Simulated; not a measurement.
Consider the ligand exchange at the In–F bond: `[CH3][In]([CH3])[F]` + NH₃ → `[CH3][In]([CH3])[NH2]` + H–F.

Computed with an electronic-structure code on PBE0-D4/def2-TZVP structures; ΔE is electronic, products minus reactants. CCSD(T)/CBS adds triple-zeta CCSD(T) − MP2 to the extrapolated MP2 energy (def2 sets, frozen cores). This one scheme is used for every species. Functionals use def2-TZVPP. B3LYP here is the variant with VWN-RPA as its local correlation; programs differ in this. def2 core potentials past Kr. For In outer-core shells are correlated without core-valence functions, which leaves a few kJ/mol of doubt a bond. Each species was taken in one conformer, which may not be the lowest.

| level | ΔE (eV) |
| --- | --- |
| B97M-V | 0.92 |
| r2SCANh-D4 | 0.83 |
| B2PLYP | 0.81 |
| PBE-QIDH | 0.71 |
| B3LYP | 0.88 |
| r2SCANh | 0.84 |
| LC-ωPBE | 0.81 |
| HF/CBS(def2) | 0.89 |

(1) What does CCSD(T)/CBS give? (Best estimate.)

Largest T1 diagnostic among the species: 0.014.

Results:

(1) The program gave: +0.69 eV. The listed levels differ from it by 0.23, 0.14, 0.12, 0.02, 0.19, 0.15, 0.12, 0.20 eV.

From BLYP to BHLYP (50 % exact exchange), in def2-TZVPP and without D4, ΔE moves by −0.08 eV. In def2-TZVPP, CCSD(T) changes the Hartree–Fock value by −0.20 eV (the triples alone add −0.02 eV) and MP2 changes it by −0.23 eV. The D4 term adds −0.05 eV with B3LYP and −0.03 eV with PBE0; it sums over pairs of atoms, weighted by their polarisabilities, and B3LYP, whose exchange is more repulsive, gets the larger term.

CCSD(T)/CBS has its own doubt, a few kJ/mol and more with outer-core shells, so smaller differences from it don't rank the levels.

Wall-clock times of runs on species here (2 to 12 atoms): PBE0-D4/def2-TZVPP single point (4 runs), 0.15 to 2.7 s each; r2SCANh-D4/def2-TZVPP single point (4 runs), 0.45 to 4.9 s each; PBE0-D4/def2-TZVP relaxation (4 runs), 0.76 to 67 s each; CCSD(T)/def2-TZVPP single point (4 runs), 0.25 s to 3.7 min each. They ran on 2 to 4 threads of AMD EPYC 7R13 or Arm Neoverse V2 (where recorded). Some hosts were shared, and the program was a development build.
